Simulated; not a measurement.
Coulomb parameter of the 6d shell of neutral rutherfordium in the model configuration [Rn] 5f14 6d3 7s1, as a second difference U = [E(n + 0.25) + E(n - 0.25) - 2 E(n)] / (0.25)^2 with all orbitals relaxed. "Bare": the charge of the atom changes with n. "Screened": the 7s shell takes up the change at fixed total charge, which measures U(6d,6d) + U(7s,7s) - 2 U(6d,7s). Method: scalar-relativistic Kohn-Sham, r2SCAN, spin-unpolarised, spherical densities, finite nucleus; meta-GGA in the generalised Kohn-Sham scheme; Fermi nuclear charge, rms radius 5.95 fm (estimated from 0.836 A^(1/3) + 0.57 fm); computed with a radial shooting solver on a logarithmic mesh with Libxc functionals.

| case | configuration | E - E(n) (eV) |
|---|---|---|
| start | [Rn] 5f14 6d3 7s1 | 0.000 |
| bare +0.25 | [Rn] 5f14 6d3.25 7s1 | -0.282 |
| bare -0.25 | [Rn] 5f14 6d2.75 7s1 | 0.622 |
| screened +0.25 | [Rn] 5f14 6d3.25 7s0.75 | 0.951 |
| screened -0.25 | [Rn] 5f14 6d2.75 7s1.25 | -0.959 |

U(bare) = 5.446 eV, U(screened by 7s) = -0.122 eV, against the Slater integral F0(6d,6d) = 8.534 eV with frozen orbitals. The step up makes a negative ion, whose loosely bound charge lowers the bare value.

Timing: 5 timed runs behind this needed 0.17 to 0.18 s of wall time each (median 0.18 s), on one thread (processor not recorded).
